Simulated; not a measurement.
Reactions of C$_{2}$H$_{5}$BO$_{2}$, SMILES `BOC(C)=O`.

Gas-phase electronic energies from the program, PBE0-D4/def2-TZVP geometries. CCSD(T)/CBS adds triple-zeta CCSD(T) − MP2 to the extrapolated MP2 energy (def2 sets, frozen cores). This one scheme is used for every species. Functionals use def2-TZVPP. B3LYP here is the variant with VWN-RPA as its local correlation; programs differ in this. For Ga, Ge outer-core shells are correlated without core-valence functions, which leaves a few kJ/mol of doubt a bond. Scalar relativity is left out up to krypton. Each species was taken in one conformer, which may not be the lowest. Close contacts that the SMILES don't draw, and that count in the energies: Ge···O 2.15 Å in `CC(=O)[O][Ge]([F])([F])[F]`.

```tsv
reaction	CCSD(T)/CBS(def2) (eV)
`BOC(C)=O` + `[SiH3][GaH2]` → `[BH2][GaH][SiH3]` + `CC(=O)O`	1.18
`BOC(C)=O` + `N[SiH3]` → `BN[SiH3]` + `CC(=O)O`	?
`BOC(C)=O` + `CN[SiH2]Cl` → `BN(C)[SiH2]Cl` + `CC(=O)O`	?
`BOC(C)=O` + `CCCC(C)=O` → `CCC(C(C)=O)C(C)=O` + `BO`	0.03
`BOC(C)=O` + `CC=N` → `BN=CC` + `CC(=O)O`	?
`BOC(C)=O` + `COCO` → `BCOCO` + `CC(=O)O`	1.11
`BOC(C)=O` + `[CH3][AlH][OH]` → `B[O][AlH][CH3]` + `CC(=O)O`	-0.34
`BOC(C)=O` + `[OH][Ge]([F])([F])[F]` → `CC(=O)[O][Ge]([F])([F])[F]` + `BO`	-0.27
`BOC(C)=O` + `[CH3][AlH][O][SiH3]` → `B[O][AlH][CH3]` + `CC(=O)O[SiH3]`	-0.06
`BOC(C)=O` + `[SiH3]C[SiH]1CC1` → `BC[SiH]1CC1` + `CC(=O)O[SiH3]`	0.10
```

Problem. Fill in the missing values. (Best estimate.)

Solution. The calculation gave: `BOC(C)=O` + `N[SiH3]` → `BN[SiH3]` + `CC(=O)O`: -0.34 eV; `BOC(C)=O` + `CN[SiH2]Cl` → `BN(C)[SiH2]Cl` + `CC(=O)O`: -0.32 eV; `BOC(C)=O` + `CC=N` → `BN=CC` + `CC(=O)O`: -0.11 eV.

Largest T1 diagnostic: 0.015, for `BOC(C)=O`.

Wall times of runs on species here (5 to 21 atoms): PBE0-D4/def2-TZVPP single point (23 runs), 0.6 to 16 s each on 2 to 5 threads, plus one NVIDIA H100 GPU for 3 of the runs; PBE0-D4/def2-TZVP vibrational analysis (18 runs), 13 s to 4.2 min each on 2 to 4 threads, plus one NVIDIA H100 GPU for one of the runs. They ran on various AMD EPYC, Arm Neoverse and Intel Xeon processors (where recorded). Some hosts and some GPUs were shared, so the times are rough. The program was a development build.
